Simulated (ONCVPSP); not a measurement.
## Pseudopotentials across the periodic table

Generated with ld1.x 7.5 (TM, RRKJ, ultrasoft, PAW), atompaw 4.2 or ONCVPSP 4.0.1. The cutoff is in Ry: for ld1.x and atompaw files where the sum of valence levels is converged to 10 mRy in a Bessel basis, for ONCV files where the hardest occupied wave has 1 mHa per electron of residual kinetic energy. The error is the largest all-electron minus pseudo excitation energy over each file’s own test configurations (ionisations up to +4, promotions, holes and added fractions of an electron), all of which were solved. The labels leave out finer settings (local radius, basis sizes, second energies), which also bear on the numbers. Spin-polarised tests are not counted. The rows are a selection from randomly drawn settings: files with unsolved tests, undetermined cutoffs or missed reference levels are left out.

A true bound ghost makes a file unfit for plane-wave use even where its test errors are small: the radial tests pick states by their node count and pass the ghost by.

```csv
element,potential,cutoff (Ry),largest error (meV),bound ghosts
Cu,"ONCV, LDA (Perdew-Zunger), scalar-relativistic, rc 1.10/0.90/1.05 (spd), local smoothed, core correction yes, reference 3s2 3p6 3d9, qcut 8.7/14.3/16.8, projectors 3/2/3",199,+4.0,none
Rb,"ONCV, LDA (Perdew-Zunger), scalar-relativistic, rc 1.95/2.30/1.75 (spd), local d, core correction yes, reference 4s2 4p6 5s1, qcut 5.9/7.2/4.8, projectors 3/2/0",25,-13,none
Sr,"ONCV, PBEsol, scalar-relativistic, rc 2.15/2.30/2.15 (spd), local smoothed, core correction yes, reference 4s2 4p6 5s1.5 5p0.5, qcut 5.7/5.6/5.2, projectors 2/3/1",21,-2.1,none
Nb,"ONCV, PBEsol, scalar-relativistic, rc 2.05/1.80/1.90 (spd), local smoothed, core correction yes, reference 4s2 4p6 4d4 5s0.5 5p0.5, qcut 5.9/9.4/5.9, projectors 3/2/2",52,-2.4,none
Tl,"ONCV, PBEsol, non-relativistic, rc 2.74/2.74 (sp), local p, core correction yes, reference 6s2 6p1, qcut 2.5/3.9, projectors 1/0",11,-216,none
Po,"ONCV, PBE, fully relativistic, rc 1.40/1.30/1.40 (spd), local smoothed, core correction no, reference 5s2 5p6 5d10 6s1.75 6p4.25, qcut 6.7/11/12.5, projectors 2/2/2",87,-680,none
Th,"ONCV, PBE, scalar-relativistic, rc 3.35/2.60/4.00/4.20 (spdf), local smoothed, core correction yes, reference 6p6 6d2 7s1.5 7p0.5, qcut 1.8/5.1/3.2/2.7, projectors 2/2/1/2",16,-19,s
Es,"ONCV, PBE, scalar-relativistic, rc 2.40/2.10/1.95/1.10 (spdf), local smoothed, core correction yes, reference 5f11 6s2 6p6 7s1, qcut 4.2/6.4/5.8/11.4, projectors 2/1/1/2",187,+38,"s, p, d"
```

(1) Fill in the row for Sr: ONCV, PBE, fully relativistic, rc 2.35/1.55/2.55 (spd), local smoothed, core correction yes, reference 4s2 4p6 5s2, qcut 4.8/4.6/5, projectors 3/1/3.

## Answers

(1) cutoff 75 Ry, largest error -2.6 meV, bound ghosts: none.

Cost: 9 timed runs behind this took 3.2 to 9.1 s of wall time each (median 4.9 s), on one thread (processor not recorded).
